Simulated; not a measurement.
Results of a calculation; reference values are marked as such.
Question: The mean radii <r> (bohr) of the occupied orbitals of an atom or ion are listed with their occupations. Code: a radial shooting solver on a logarithmic mesh with Libxc functionals. Model: scalar-relativistic Kohn-Sham, r2SCAN, spin-unpolarised, spherical densities, finite nucleus; meta-GGA in the generalised Kohn-Sham scheme; Fermi nuclear charge, rms radius of each element as measured or else 0.836 A^(1/3) + 0.57 fm.

| orbital | occ. | <r> |
|---|---|---|
| 1s | 2 | 0.01124 |
| 2s | 2 | 0.04711 |
| 2p | 6 | 0.04576 |
| 3s | 2 | 0.1221 |
| 3p | 6 | 0.1294 |
| 3d | 10 | 0.1187 |
| 4s | 2 | 0.2614 |
| 4p | 6 | 0.2872 |
| 4d | 10 | 0.2967 |
| 4f | 14 | 0.2851 |
| 5s | 2 | 0.5272 |
| 5p | 6 | 0.6008 |
| 5d | 10 | 0.6886 |
| 6s | 2 | 1.144 |
| 6p | 6 | 1.452 |
| 5f | 14 | 0.9374 |
| 7s | 2 | 3.049 |
| 6d | 1 | 2.430 |

Name the element and its charge.

Answer: Z = 104, rutherfordium, charge +1: Rf+ in [Rn] 5f14 6d1 7s2. The 1s radius gives Z: for a bare nucleus <r> = (2 gamma + 1)/(2Z) with gamma = sqrt(1 - (Z/c)^2), 0.01107 bohr for Z = 104, and screening makes it slightly larger (0.01124 here). The occupations add up to 103, and the charge is Z minus that.

The calculation behind this took 0.17 s of wall time on one thread (processor not recorded).
